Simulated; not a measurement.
Neutral uranium, 92 electrons, occupied as [Rn] 5f3 6d1 7s2.

Method: scalar-relativistic Kohn-Sham, PBE, spin-polarised, spherical densities, finite nucleus; open shells are filled with parallel spins first (spin-orbit coupling, left out, can overturn this in heavy ions); Fermi nuclear charge, rms radius 5.8571 fm; computed with a radial shooting solver on a logarithmic mesh with Libxc functionals.

Energy parts (eV):
part                       energy
total                  -760869.84
kinetic                 893536.86
electron-nucleus      -1924874.45
Hartree                 283302.90
exchange-correlation    -12835.16

Orbitals (lengths in bohr, moments of r in powers of bohr; r(max) is where P^2 peaks):
orbital  occ.  eigenvalue (eV)       <r^4>      <r>    r(max)   <1/r>
1s down     1        -115919.4   1.961e-07  0.01366  0.008131   122.5
1s up       1        -115919.4   1.961e-07  0.01366  0.008131   122.5
2s up       1        -21676.91  0.00002685  0.05733   0.04832   28.89
2s down     1        -21676.89  0.00002685  0.05733   0.04832   28.89
2p up       3        -18023.36  0.00002441  0.05340   0.04127   24.15
2p down     3        -18023.35  0.00002441  0.05340   0.04127   24.15
3s up       1        -5473.489   0.0009469   0.1479    0.1367   10.65
3s down     1        -5473.233   0.0009469   0.1479    0.1367   10.66
3p up       3        -4458.537    0.001128   0.1521    0.1395   9.319
3p down     3        -4458.271    0.001128   0.1521    0.1395   9.320
3d up       5        -3574.439   0.0008712   0.1383    0.1140   8.647
3d down     5        -3574.229   0.0008711   0.1383    0.1140   8.647
4s up       1        -1394.642     0.01915   0.3203    0.3045   4.649
4s down     1        -1394.466     0.01915   0.3203    0.3045   4.649
4p up       3        -1062.848     0.02658   0.3449    0.3254   4.093
4p down     3        -1062.702     0.02657   0.3449    0.3254   4.092
4d up       5        -727.8006     0.03346   0.3580    0.3285   3.697
4d down     5        -727.6411     0.03344   0.3580    0.3285   3.697
4f up       7        -372.7117     0.03876   0.3546    0.2855   3.353
4f down     7        -372.4592     0.03868   0.3546    0.2855   3.353
5s up       1        -309.9585      0.3479   0.6678    0.6336   2.093
5s down     1        -309.0769      0.3460   0.6670    0.6332   2.096
5p up       3        -207.5840      0.5745   0.7519    0.7041   1.806
5p down     3        -206.3979      0.5703   0.7506    0.7033   1.810
5d up       5         -99.5052       1.193   0.8842    0.7971   1.495
5d down     5         -97.9766       1.183   0.8821    0.7954   1.500
6s up       1         -48.4371       8.381    1.471     1.350  0.8952
6s down     1         -46.5971       8.491    1.475     1.350  0.8927
6p up       3         -23.8488       20.70    1.816     1.612  0.7112
6p down     3         -22.2267       21.50    1.828     1.616  0.7060
7s up       1          -4.4653       510.2    4.008     3.448  0.3124
5f up       3          -3.9900       19.64    1.486     1.063  0.9117
7s down     1          -3.8298       615.2    4.175     3.553  0.2992
6d up       1          -2.6877       291.8    3.193     2.383  0.4070
5f down     0          -2.2535       26.73    1.528     1.060  0.9003
6d down     0          -1.7549       466.3    3.479     2.460  0.3788

The highest occupied level is 6d up at -2.688 eV. The density falls to 0.001 e/bohr^3 at r = 5.36 bohr. Spin moment in Bohr magnetons: 4. Summed over all electrons, <r^2> = 104.4 bohr^2, which gives a Langevin (diamagnetic) susceptibility term of -82.7 x 10^-6 cm^3/mol. The spin density at the nucleus is 0.57 e/bohr^3 (1s 0.06, 2s -0.91, 3s -5.71, 4s 5.86, 5s -26.30, 6s 10.38, 7s 17.20). The electron density at the nucleus is 6.766e+06 e/bohr^3 (large components only).

The calculation behind this took 0.45 s of wall time on one thread (processor not recorded).
